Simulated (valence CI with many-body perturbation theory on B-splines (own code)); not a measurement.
**Fm18+: calculated level list**

Calculated by configuration interaction combined with many-body perturbation theory (CI+MBPT): four valence electrons over a frozen Dirac-Fock core [Xe] 4f14 5d10, radial functions for each j: 7 s, 7 p, 7 d, 7 f, 4 g, 2 h, with the one-electron correlation potential Σ1, the two-electron term Σ2, the three-electron term Σ3, Breit, model QED; selected CI, second order for the rest, scaled by the run's own slope (own B-spline code, finite nucleus).

No measured spectrum was set against this ion. As an estimate, terms of the open shell hold to a few per cent of their energy, and close levels can change places; configurations with another count of f electrons can be misplaced by thousands of cm⁻¹.

Levels 91 to 135 of 214, with energies above the lowest level, (5f5/2^2 6s^2) J=4. "Leading %" is the weight of the configuration and term that name the level; weights of strongly mixed levels are sums over their largest components and can fall short. In the jj column 3d3/2^4 stands for four electrons in 3d with j = 3/2. Lifetimes count E1, E2, E3, M1 and M2 decay at the calculated energies, and are blank where another channel may lead or the interval is too uncertain; long ones can be off by a factor of two.

```
No.  Configuration  Term  J  E (eV)  Leading %  Lifetime                   Leading jj
 91        5f²6s6p   ⁵D°  0  33.823         53   21.1 ns      5f5/2^2 6s 6p1/2 (72 %)
 92          5f³6s   ³D°  2  34.006         25   1.43 ns      5f5/2 5f7/2^2 6s (36 %)
 93          5f³6s   ³D°  1  34.060         64   3.04 ns      5f5/2 5f7/2^2 6s (63 %)
 94          5f³6s   ³D°  3  34.206         46   3.67 ns      5f5/2 5f7/2^2 6s (51 %)
 95        5f²6s6p   ⁵G°  4  34.287         23    584 ps  5f5/2 5f7/2 6s 6p1/2 (56 %)
 96          5f³6s   ³F°  2  34.396         26   2.91 ns      5f5/2 5f7/2^2 6s (42 %)
 97          5f³6s   ¹L°  8  34.501         83   2.99 ms      5f5/2 5f7/2^2 6s (78 %)
 98        5f²6s6p   ³I°  5  34.508         22    299 ps  5f5/2 5f7/2 6s 6p1/2 (80 %)
 99          5f³6s   ¹K°  7  34.631         41   29.9 ns            5f7/2^3 6s (84 %)
100        5f²6s6p   ³H°  4  34.738         21    413 ps  5f5/2 5f7/2 6s 6p1/2 (71 %)
101        5f²6s6p   ⁵G°  6  34.741         33    676 ps  5f5/2 5f7/2 6s 6p1/2 (46 %)
102        5f²6s6p   ⁵D°  1  34.827         50   1.47 ns  5f5/2 5f7/2 6s 6p1/2 (82 %)
103        5f²6s6p   ³I°  5  34.854         21    368 ps  5f5/2 5f7/2 6s 6p1/2 (80 %)
104          5f³6s   ¹G°  4  34.868         22   1.10 ns            5f7/2^3 6s (47 %)
105          5f³6s   ³G°  3  35.035         17    627 ps  5f5/2 5f7/2 6s 6p1/2 (44 %)
106        5f²6s6p   ³G°  3  35.066         41    315 ps  5f5/2 5f7/2 6s 6p1/2 (80 %)
107          5f³6s   ¹D°  2  35.335         25   1.91 ns            5f7/2^3 6s (69 %)
108          5f³6s   ³H°  6  35.364         49   6.90 ns            5f7/2^3 6s (63 %)
109          5f³6s   ³F°  4  35.459         19    540 ps  5f5/2 5f7/2 6s 6p1/2 (55 %)
110          5f³6s   ³F°  4  35.592         38    841 ps      5f5/2 5f7/2^2 6s (52 %)
111        5f²6s6p   ³I°  7  35.624         38    382 ps  5f5/2 5f7/2 6s 6p1/2 (63 %)
112        5f²6s6p   ⁵P°  1  35.646         24    401 ps      5f5/2^2 6s 6p1/2 (56 %)
113          5f³6s   ³G°  4  35.716         28   1.34 ns      5f5/2^2 5f7/2 6s (25 %)
114          5f³6s   ³G°  5  35.839         66   2.65 ns      5f5/2 5f7/2^2 6s (53 %)
115          5f³6s   ³D°  1  35.897         42   1.94 ns            5f7/2^3 6s (65 %)
116        5f²6s6p   ³F°  2  35.923         18    524 ps  5f5/2 5f7/2 6s 6p1/2 (67 %)
117          5f³6s   ³G°  3  36.048         49   1.43 ns      5f5/2 5f7/2^2 6s (66 %)
118        5f²6s6p   ³K°  6  36.201         39    593 ps  5f5/2 5f7/2 6s 6p1/2 (65 %)
119          5f³6s   ³D°  3  36.315         45    962 ps            5f7/2^3 6s (49 %)
120          5f³6s   ³G°  5  36.380         38   2.48 ns            5f7/2^3 6s (64 %)
121        5f²6s6p   ³F°  4  36.596         23   1.11 ns      5f7/2^2 6s 6p1/2 (64 %)
122          5f³6s   ¹F°  3  36.823         50   1.75 ns      5f5/2 5f7/2^2 6s (44 %)
123          5f³6s   ¹G°  4  36.933         63   1.98 ns      5f5/2 5f7/2^2 6s (50 %)
124          5f³6s   ¹D°  2  37.020         17    566 ps  5f5/2 5f7/2 6s 6p1/2 (48 %)
125        5f²6s6p   ⁵D°  3  37.318         14    326 ps  5f5/2 5f7/2 6s 6p1/2 (77 %)
126          5f³6s   ¹D°  2  37.402         23    643 ps  5f5/2 5f7/2 6s 6p1/2 (31 %)
127        5f²6s6p   ³D°  1  37.483         50    276 ps  5f5/2 5f7/2 6s 6p1/2 (64 %)
128        5f²6s6p   ³G°  5  37.644         28    335 ps  5f5/2 5f7/2 6s 6p1/2 (64 %)
129        5f²6s6p   ³H°  6  37.744         44    392 ps  5f5/2 5f7/2 6s 6p1/2 (59 %)
130        5f²6s6p   ³P°  0  37.971         49    348 ps  5f5/2 5f7/2 6s 6p1/2 (91 %)
131        5f²6s6p   ⁵D°  2  38.181         36    416 ps  5f5/2 5f7/2 6s 6p1/2 (75 %)
132        5f²6s6p   ³G°  5  38.685         32    339 ps      5f7/2^2 6s 6p1/2 (88 %)
133        5f6s²6p    ³F  3  38.714         43    757 ns      5f5/2 6s^2 6p3/2 (98 %)
134        5f²6s6p   ³P°  2  38.840         30    932 ps      5f7/2^2 6s 6p1/2 (76 %)
135        5f²6s6p   ³I°  7  39.045         36    344 ps      5f7/2^2 6s 6p1/2 (62 %)
```

Where two levels of one J and parity lie close, their mixing, g and order are uncertain.

Run time: the calculation behind this took 7.6 min (wall time) on one thread of Intel Xeon at 2.3 GHz. The host was shared with other jobs, which can slow a run.
